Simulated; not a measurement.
Species: Mt. Configuration: [Rn] 5f14 6d7 7s2 (a chosen configuration; the ground configuration is not known).

All-electron calculation, scalar-relativistic Kohn-Sham, PBE, spin-polarised, spherical densities, finite nucleus; open shells are filled with parallel spins first (spin-orbit coupling, left out, can overturn this in heavy ions); Fermi nuclear charge, rms radius 6.02 fm (estimated from 0.836 A^(1/3) + 0.57 fm); hard spherical wall at 3.5 bohr. Program: a radial shooting solver on a logarithmic mesh with Libxc functionals.

Energy parts (hartree):
| part | energy |
|---|---|
| total | -43588.2184 |
| kinetic | 56383.8633 |
| electron-nucleus | -115046.1661 |
| Hartree | 15722.5560 |
| exchange-correlation | -648.4716 |

Orbitals (lengths in bohr, moments of r in powers of bohr; <r^-3> diverges for s and p1/2; r(90%) holds 90 % of the orbital's charge):
orbital,occ.,eigenvalue (hartree),<r^-3>,<r>,<1/r>,r(90%)
1s up,1,-6558.189,-,0.01033,174.5,0.0196
1s down,1,-6558.189,-,0.01033,174.5,0.0196
2s up,1,-1316.743,-,0.04335,41.22,0.0685
2s down,1,-1316.740,-,0.04335,41.22,0.0685
2p up,3,-1008.462,101800,0.04307,30.22,0.0708
2p down,3,-1008.459,101800,0.04307,30.22,0.0708
3s up,1,-349.6629,-,0.1129,14.79,0.167
3s down,1,-349.6617,-,0.1129,14.79,0.167
3p up,3,-267.0551,26480,0.1216,11.81,0.182
3p down,3,-267.0538,26480,0.1216,11.81,0.182
3d up,5,-213.8675,2420,0.1120,10.68,0.173
3d down,5,-213.8651,2420,0.1120,10.68,0.173
4s up,1,-97.77748,-,0.2410,6.478,0.344
4s down,1,-97.77471,-,0.2410,6.478,0.344
4p up,3,-71.01289,7587,0.2683,5.346,0.386
4p down,3,-71.01045,7587,0.2683,5.346,0.386
4d up,5,-50.75698,651.4,0.2770,4.792,0.408
4d down,5,-50.75404,651.4,0.2770,4.792,0.408
4f up,7,-31.51696,152.6,0.2639,4.439,0.402
4f down,7,-31.51415,152.6,0.2639,4.439,0.402
5s up,1,-24.13560,-,0.4786,3.053,0.673
5s down,1,-24.12879,-,0.4786,3.053,0.673
5p up,3,-15.31423,2113,0.5509,2.521,0.780
5p down,3,-15.30840,2112,0.5510,2.521,0.780
5d up,5,-8.05202,158.0,0.6253,2.144,0.902
5d down,5,-8.04648,158.0,0.6252,2.144,0.902
5f up,7,-1.40216,25.06,0.7804,1.672,1.19
5f down,7,-1.38975,25.20,0.7772,1.677,1.18
6s up,1,-3.69805,-,1.005,1.350,1.42
6s down,1,-3.67143,-,1.001,1.356,1.41
6p up,3,-1.48420,370.8,1.277,1.022,1.84
6p down,3,-1.43339,377.8,1.270,1.029,1.83
6d up,5,0.14394,15.80,1.738,0.7125,2.49
6d down,2,0.21011,15.94,1.739,0.7134,2.49
6f up,0,1.31547,2.420,2.181,0.5481,2.86
6f down,0,1.37384,2.327,2.191,0.5433,2.86
7s up,1,0.15892,-,2.075,0.6048,2.76
7s down,1,0.21833,-,2.082,0.6008,2.77
7p up,0,0.83338,144.9,2.199,0.5931,2.90
7p down,0,0.88138,142.4,2.207,0.5892,2.91
7d up,0,1.84440,19.56,2.117,0.6621,2.99
7d down,0,1.88780,19.70,2.117,0.6633,2.99

The highest occupied level is 7s down at 5.941 eV. Spin moment in Bohr magnetons: 3. The electron density at the nucleus is 3.075e+07 e/bohr^3 (large components only). The spin density at the nucleus is -57.3 e/bohr^3 (1s -0.4, 2s -7.1, 3s 2.6, 4s 4.5, 5s 0.4, 6s -103.4, 7s 46.1). Summed over all electrons, <r^2> = 65.74 bohr^2, which gives a Langevin (diamagnetic) susceptibility term of -52.1 x 10^-6 cm^3/mol.

The calculation behind this took 0.33 s of wall time on one thread (processor not recorded).
